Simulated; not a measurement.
The vanadium ion V+, 22 electrons, occupied as [Ar] 3d4 (the NIST ground configuration). All-electron calculation, scalar-relativistic Kohn-Sham, r2SCAN, spin-polarised, spherical densities, finite nucleus; open shells are filled with parallel spins first; meta-GGA in the generalised Kohn-Sham scheme; Fermi nuclear charge, rms radius 3.6002 fm. Program: a radial shooting solver on a logarithmic mesh with Libxc functionals.

Radial electron density D(r) = 4 pi r^2 rho(r):

```
   r/bohr * D(r) (the largest magnitude, 29.6, reaches the edge; | marks zero)
 0.008642 |         *
  0.01116 |              *
  0.01431 |                    *
  0.01833 |                            *
  0.02368 |                                    *
  0.03035 |                                            *
  0.03889 |                                                 *
  0.05023 |                                                  *
  0.06437 |                                              *
  0.08249 |                                        *
   0.1066 |                                     *
   0.1365 |                                          *
    0.175 |                                                   *
    0.226 |                                                      *
   0.2896 |                                             *
   0.3712 |                            *
   0.4794 |                 *
   0.6144 |                 *
   0.7873 |                     *
    1.017 |                   *
    1.303 |            *
     1.67 |     *
    2.157 | *
    2.765 |*
    3.543 *
    4.576 *
    5.864 *
```

D(r) has 3 maxima, at r = 0.0460, 0.215, 0.833 bohr, and minima at 0.103, 0.532 bohr, inside which lie 2.13, 10.50 electrons.

The calculation behind this took 0.12 s (wall time) on one thread (processor not recorded).
